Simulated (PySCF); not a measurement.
Bonds: C1-N2 1.435 Å, N2-C3 1.270 Å, C3-Si4 1.889 Å, Si4-C5 1.903 Å, C5-N6 1.273 Å. C1 carries H7, H8, H9; C3 carries H10; Si4 carries H11, H12; C5 carries H13; N6 carries H14.

Geometry: PBE0-D3(BJ)/def2-SVP; GIAO shifts from PySCF, gas phase, non-relativistic, averaged over equivalent atoms.

At PBE0/cc-pVDZ (128 basis functions, 11 s wall time on 1 thread of an Arm Neoverse V2, shared host):
```tsv
atoms	δ (ppm)
C5	181.6
C3	166.9
C1	55.6
N2	429.2
N6	427.3
Si4	-38.3
H14	12.73
H13	9.06
H10	8.46
H11/H12	4.31
H7/H8/H9	3.60
```

δ = σ(ref) − σ, references computed at the same level: ¹³C (196.75 ppm), ²⁹Si (418.61 ppm), ¹H (31.29 ppm) vs TMS; ¹⁵N (273.12 ppm) vs NH3.

What do these become at PBE0/def2-TZVP?

## Answers


```tsv
atoms	δ at PBE0/def2-TZVP	change
C5	193.3	+11.7
C3	175.9	+9.0
C1	57.6	+2.0
N2	455.8	+26.6
N6	445.9	+18.6
Si4	-47.5	-9.2
H14	12.23	-0.50
H13	9.24	+0.18
H10	8.76	+0.30
H11/H12	4.66	+0.35
H7/H8/H9	3.68	+0.08
```

Chemical shifts δ = σref − σ; TMS for ¹³C (186.65 ppm) and ²⁹Si (331.56 ppm) and ¹H (31.48 ppm); ¹⁵N (265.93 ppm) against NH3, all at this level.

The largest change is at N2 (nitrogen bonded to 2 C). Cost: 240 basis functions, 27 s wall time on 1 thread of an Arm Neoverse V2, shared host. The order of the carbon signals is the same at both levels.

Experimental scales use liquid or dissolved standards, which lie at an offset from isolated NH3 (liquid NH3: subtract about 20 ppm). Unscaled 15N shifts of sp2 nitrogen come out 20 to 40 ppm too high even then.
